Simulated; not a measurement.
C3H5FGe, SMILES `[CH3][GeH2][C]#CF`. The species carries charge 0 and has multiplicity 1. The structure was optimised at the PBE0-D4/def2-TZVP level.

```xyz
10

C    -0.598    1.454   -0.503
Ge    0.514    0.337    0.641
C     0.290   -1.483    0.142
C     0.137   -2.630   -0.186
F    -0.022   -3.842   -0.530
H    -0.483    2.504   -0.231
H    -1.645    1.173   -0.392
H    -0.307    1.325   -1.545
H     2.003    0.688    0.486
H     0.109    0.473    2.118
```

Q: What is the dipole moment at PBE/def2-TZVPP? (An estimate is asked.)

A: Computed: 0.99 D, with components (-0.38, 0.85, -0.33) D in this frame, pointing from negative to positive charge.

Q: And with r2SCAN, B3LYP, ωB97M-V? (An estimate is asked.)

A: Computed: r2SCAN 1.01 D, B3LYP 1.10 D, ωB97M-V 1.07 D.

Q: Give the Mulliken charges with PBE, B3LYP, r2SCAN in def2-TZVPP. (An estimate is asked.)

A: The calculation gave: 
```csv
atom,PBE,B3LYP,r2SCAN
C1,-0.36,-0.37,-0.28
Ge2,0.23,0.27,0.26
C3,-0.20,-0.25,-0.27
C4,0.12,0.18,0.20
F5,-0.09,-0.14,-0.14
H6,0.11,0.11,0.08
H7,0.11,0.11,0.08
H8,0.11,0.11,0.08
H9,-0.01,-0.01,-0.01
H10,-0.01,-0.01,-0.01
```

B3LYP here is the variant with VWN-RPA as its local correlation; programs differ in this.

Wall times of runs on this molecule (10 atoms): PBE0-D4/def2-TZVPP single point, 1.6 s; B97M-V/def2-TZVPP single point, 3.4 s; wB97M-V/def2-TZVPP single point, 4.9 s; PBE0-D4/def2-TZVP relaxation, 13 s; PBE0-D4/def2-TZVP vibrational analysis, 80 s. They ran on 4 threads of Intel Xeon 6975P-C. The hosts were shared with other jobs. The program was a development build.
